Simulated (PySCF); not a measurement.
Compound: C₆H₁₀NSi (doublet state).
SMILES with atom numbers: `[CH:1]#[C:2]/[CH:3]=[C:4](\[CH3:5])[SiH2:6][NH:7][CH2:8]` (hydrogens: H9 on C1; H10 on C3; H11, H12, H13 on C5; H14, H15 on Si6; H16 on N7; H17, H18 on C8)

Geometry (GFN2-xTB, Å), atoms numbered from 1 in this order:
```xyz
18
C6H10NSi angstrom
C     -3.776    0.470   -0.919
C     -2.589    0.300   -0.824
C     -1.196    0.116   -0.743
C     -0.528   -0.222    0.372
C     -1.253   -0.482    1.655
Si     1.329   -0.487    0.422
N      1.969    0.448   -0.892
C      3.273    0.495   -1.278
H     -4.812    0.614   -0.998
H     -0.669    0.271   -1.677
H     -1.098   -1.517    1.959
H     -2.322   -0.302    1.555
H     -0.857    0.151    2.447
H      1.867   -0.065    1.729
H      1.725   -1.888    0.199
H      1.402    1.175   -1.302
H      3.579    1.156   -2.062
H      3.946   -0.227   -0.869
```

The hyperfine couplings belong to this conformer and change with its torsions.

Computed, not measured: UKS B3LYP, pcH-1 on C H N Si, non-relativistic, mean-field spin-orbit, GIAO (PySCF 2.14.0). One conformer (not necessarily the lowest) at the GFN2-xTB geometry, without solvent, vibrations or thermal averaging. The geometry wasn't refined by DFT: couplings that depend on bond lengths, twists or pyramidal angles can differ widely from those at the functional's own minimum. The SCF solution wasn't tested for stability.

Break the g tensor into its mass correction, gauge correction and orbital-Zeeman/spin–orbit terms.

```
                    Δg (ppm)     1     2     3
relativistic mass correction  -159  -159  -159
            gauge correction     1    37    29
   orbital Zeeman/spin–orbit     8   809  1124
                       total  -150   686   995
```

So g = 2.00217, 2.00301, 2.00331 and g_iso = 2.00283; the tensor is rhombic: the two nearest values differ by 27 % of g3 − g1. Axes: g3 points within 14° of the C8–H17 bond.

What effective moment and Curie constant follow for a powder?

With the mean of g² = 4.0113 and S(S+1) = 0.75: μ_eff = √(⟨g²⟩S(S+1)) = 1.735 μB and χT = 0.12505·⟨g²⟩·S(S+1) = 0.376 cm³ K/mol (cgs; spin-Hamiltonian part alone).

At 33.912 GHz, how far is the centre of the isotropic spectrum from where a free electron (g = 2.002319) resonates?

B = hν/(g μB) with μB/h = 13.99624 MHz/mT gives 1210.06 mT for the free electron and 1209.76 mT at g_iso, 0.31 mT lower.

In a frozen sample, at which fields do the three g values resonate at 9.5, 34, 94 and 263 GHz (hyperfine left aside), and which band first spreads them over more than twice a line width of 0.3 mT?

| band | GHz | B(g3) mT | B(g2) mT | B(g1) mT | spread mT |
| --- | --- | --- | --- | --- | --- |
| X | 9.5 | 338.82 | 338.87 | 339.01 | 0.19 |
| Q | 34.0 | 1212.60 | 1212.79 | 1213.30 | 0.69 |
| W | 94.0 | 3352.49 | 3353.00 | 3354.40 | 1.92 |
| J | 263.0 | 9379.84 | 9381.28 | 9385.20 | 5.36 |

The spread grows in proportion to the frequency. Q band is the first where it exceeds 0.6 mT.

The largest Mulliken spin populations are on C8 (+0.89) and N7 (+0.14). The angles at C8 add up to 359.5°, so it is planar; its axial dipolar tensor and the negative couplings of its protons fit spin in a p orbital normal to that plane.

The HOMO–LUMO gaps are 2.49 eV among the α and 5.39 eV among the β orbitals.

Cost: the PySCF run behind this (18 atoms in its input) took 3 min (wall time) on one thread of Arm Neoverse N1, with a peak memory of 0.96 GiB. The host was shared with other jobs, which can slow a run.
